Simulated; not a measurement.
Es47+, configuration [Kr] 4d10 4f6.

All-electron calculation, scalar-relativistic Kohn-Sham, LDA (Slater exchange, VWN5 correlation), spin-polarised, spherical densities, finite nucleus; open shells are filled with parallel spins first (spin-orbit coupling, left out, can overturn this in heavy ions); Fermi nuclear charge, rms radius 5.85 fm (estimated from 0.836 A^(1/3) + 0.57 fm). Program: a radial shooting solver on a logarithmic mesh with Libxc functionals.

Energy parts (Ry):
total: -64753.6489
kinetic: 79215.5167
electron-nucleus: -158242.6872
Hartree: 15148.6260
exchange-correlation: -875.1044

Orbitals (lengths in bohr, moments of r in powers of bohr; r(90%) holds 90 % of the orbital's charge):
| orbital | occ. | eigenvalue (Ry) | <1/r> | <r^4> | <r^2> | r(90%) |
|---|---|---|---|---|---|---|
| 1s up | 1 | -10361.37 | 140.7 | 1.315e-07 | 0.0002116 | 0.0228 |
| 1s down | 1 | -10361.37 | 140.7 | 1.315e-07 | 0.0002116 | 0.0228 |
| 2s up | 1 | -2117.222 | 33.23 | 0.00001730 | 0.003128 | 0.0802 |
| 2s down | 1 | -2117.174 | 33.24 | 0.00001730 | 0.003127 | 0.0802 |
| 2p up | 3 | -1740.088 | 26.56 | 0.00001706 | 0.002916 | 0.0799 |
| 2p down | 3 | -1740.042 | 26.56 | 0.00001705 | 0.002916 | 0.0799 |
| 3s up | 1 | -657.8599 | 12.21 | 0.0005976 | 0.01992 | 0.194 |
| 3s down | 1 | -657.0772 | 12.22 | 0.0005959 | 0.01989 | 0.194 |
| 3p up | 3 | -554.5554 | 10.36 | 0.0007491 | 0.02194 | 0.206 |
| 3p down | 3 | -553.7126 | 10.37 | 0.0007467 | 0.02190 | 0.205 |
| 3d up | 5 | -475.3842 | 9.521 | 0.0005782 | 0.01832 | 0.193 |
| 3d down | 5 | -474.7095 | 9.532 | 0.0005754 | 0.01828 | 0.193 |
| 4s up | 1 | -273.6526 | 5.590 | 0.01002 | 0.08448 | 0.389 |
| 4s down | 1 | -272.5764 | 5.580 | 0.01007 | 0.08466 | 0.390 |
| 4p up | 3 | -237.9727 | 4.883 | 0.01353 | 0.09760 | 0.421 |
| 4p down | 3 | -236.9871 | 4.872 | 0.01361 | 0.09787 | 0.421 |
| 4d up | 5 | -207.0519 | 4.482 | 0.01486 | 0.1004 | 0.433 |
| 4d down | 5 | -206.0754 | 4.470 | 0.01498 | 0.1008 | 0.434 |
| 4f up | 6 | -178.1326 | 4.196 | 0.01180 | 0.08618 | 0.412 |
| 4f down | 0 | -176.9742 | 4.188 | 0.01196 | 0.08668 | 0.413 |

The highest occupied level is 4f up at -2423.6 eV. For comparison, the ionisation energy in NIST's Atomic Spectra Database is 2410 eV (theoretical). In exact Kohn-Sham theory the highest level is minus the ionisation energy, but local and semilocal functionals leave it too shallow, through self-interaction and a potential that decays too fast; potentials with the right tail come closer. The electron density at the nucleus is 1.248e+07 e/bohr^3 (large components only). Spin moment in Bohr magnetons: 6. Summed over all electrons, <r^2> = 2.657 bohr^2, which gives a Langevin (diamagnetic) susceptibility term of -2.1 x 10^-6 cm^3/mol. The spin density at the nucleus is -206.9 e/bohr^3 (1s -0.1, 2s -62.6, 3s -379.3, 4s 235.1).

Timing: the run behind this took 0.21 s (wall time) on one thread (processor not recorded).
